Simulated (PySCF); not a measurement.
# Mt¹⁰⁴⁺ (meitnerium, charge +104): UHF calculation

Configuration: [He] 2s2 2p1, 2P determinant. Computed with PySCF 2.14 in an uncontracted even-tempered set (17 s from 110 bohr⁻², ratio 2.2; 14 p from 140 bohr⁻², ratio 2.2; 5 d from 500 bohr⁻², ratio 2.4; 5 f from 760 bohr⁻², ratio 2.4; 4 g from 1100 bohr⁻², ratio 2.4), with the spin-free X2C one-electron Hamiltonian (Gaussian nucleus).

- Total energy: -19873.578402 hartree
- One-electron energy: -20235.3786 hartree
- Hartree (Coulomb) energy: 525.4033 hartree
- Exchange energy: -163.6031 hartree
- ⟨S²⟩: 0.7500
- ⟨L²⟩: 2.000
- Sum of ⟨r⟩: 0.1405 bohr
- Sum of ⟨r²⟩: 0.006363 bohr²
- Traceless quadrupole moment −½Σ⟨3z² − r²⟩ along its main axis: -0.000797 e·bohr²

| shell | electrons | mean orbital energy (hartree) | rms radius, mean of both spins (bohr) |
| --- | --- | --- | --- |
| 1s α | 1 | -7150.86706 | 0.0114 |
| 1s β | 1 | -7149.02645 | 0.0114 |
| 2s α | 1 | -1834.68037 | 0.0454 |
| 2s β | 1 | -1830.56042 | 0.0454 |
| 2p α | 1 | -1546.64391 | 0.0446 |

Spin-orbit coupling, absent here, splits the open shell strongly.

Densities and radii are taken from the X2C orbitals without a picture-change correction, which distorts them close to the nucleus.

Spin-orbit constants ζ (cm⁻¹) from the X2C one-electron operator on these orbitals: bare nucleus, nucleus screened by l(l+1)(2l+1)/3 electrons, and screened by the Breit-Pauli mean field of the electrons.

```csv
shell,bare,screened nucleus,mean field
2p,43710000,42900000,42880000
```

To first order the Landé constant is A = 42880000 cm⁻¹, so the lowest level has J = 1/2 and lies 5320 eV below the centre of the term. First order in ζ underestimates the shift of the j = l − 1/2 level at high Z.
